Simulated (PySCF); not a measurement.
CLi6, SMILES [Li][C]([Li])([Li])([Li])(->[Li])->[Li].

Geometry: B3LYP-D3(BJ)/def2-TZVP.

Level of theory: PySCF 2.14.0 with TDDFT-PBE/def2-SVPD.

Vertical excitations; the highest root listed may be one member of a degenerate set. Gas-phase values at a fixed geometry. State labels are in the subgroup D2h.

```
state  symmetry  energy (eV)  λ (nm)      f                                   main pairs
-----  --------  -----------  ------  -----  -------------------------------------------
S1          B1u         1.42     872  0.356                   HOMO→LUMO (degenerate set)
S2          B2u         1.42     872  0.356                 HOMO→LUMO+1 (degenerate set)
S3          B3u         1.42     872  0.356                 HOMO→LUMO+2 (degenerate set)
S4          B2g         1.63     762  0.000                 HOMO→LUMO+3 (degenerate set)
S5          B3g         1.63     762  0.000                 HOMO→LUMO+4 (degenerate set)
S6          B1g         1.63     762  0.000                 HOMO→LUMO+5 (degenerate set)
S7           Ag         1.93     641  0.000                 HOMO→LUMO+6 (degenerate set)
S8           Ag         1.93     641  0.000                 HOMO→LUMO+7 (degenerate set)
S9          B3g         2.68     462  0.000  HOMO−2→LUMO, HOMO−3→LUMO+1 (degenerate set)
S10         B2g         2.68     462  0.000  HOMO−1→LUMO, HOMO−3→LUMO+2 (degenerate set)
T1          B1u         0.75    1662      0                   HOMO→LUMO (degenerate set)
T2          B2u         0.75    1662      0                 HOMO→LUMO+1 (degenerate set)
T3          B3u         0.75    1662      0                 HOMO→LUMO+2 (degenerate set)
T4          B2g         1.04    1194      0                             HOMO→LUMO+3 98 %
```
Triplets are in the Tamm–Dancoff approximation, which puts them higher than full response would, so one can lie above its singlet here.
